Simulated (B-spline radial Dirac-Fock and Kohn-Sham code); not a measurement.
**Atomic SCF run for At**

ΔSCF core binding energies without Breit or QED terms, calculated with a radial finite-basis atomic code.

Input (task.json):

```json
{"items": [{"Z": 85, "q": 0, "cfg": [[1, 0, 2], [2, 0, 2], [2, 1, 6], [3, 0, 2], [3, 1, 6], [3, 2, 10], [4, 0, 2], [4, 1, 6], [4, 2, 10], [4, 3, 14], [5, 0, 2], [5, 1, 6], [5, 2, 10], [6, 0, 2], [6, 1, 5]], "A": 210, "rrms": 5.5391, "do": "settings", "holes": ["K", "L3", "M5"],
  "settings": [{"rel": "nr", "method": "hf", "nuc": "fermi", "radius_factor": 1.0, "rmax": 45.0, "h": 0.3, "order": 8, "points": 10, "c_factor": 1.0, "maxit": 60, "damp": 0.5, "ndamp": 3, "tol": 1e-08}]}]}
```

Command: `python xray2_run.py task.json out`

Ground-state iterations:

```
iter   energy (Ha)        error
   1   -21264.91612766  3.62e+00
   2   -21266.28045061  2.87e-01
   3   -21266.86652321  5.62e-02
   4   -21266.88025798  1.95e-02
   5   -21266.88137064  3.94e-03
   6   -21266.88149275  1.43e-03
   7   -21266.88151303  2.12e-04
   8   -21266.88151419  2.52e-05
   9   -21266.88151420  4.25e-06
  10   -21266.88151420  2.87e-07
```

The ground state converged in 10 iterations, with total energy -21266.88151 Ha, virial ratio 2.00000 and highest orbital energy -10.34 eV. ΔSCF binding energies: K (1s) 85702.7 eV, L3 (2p3/2) 14148.6 eV, M5 (3d5/2) 2870.1 eV.
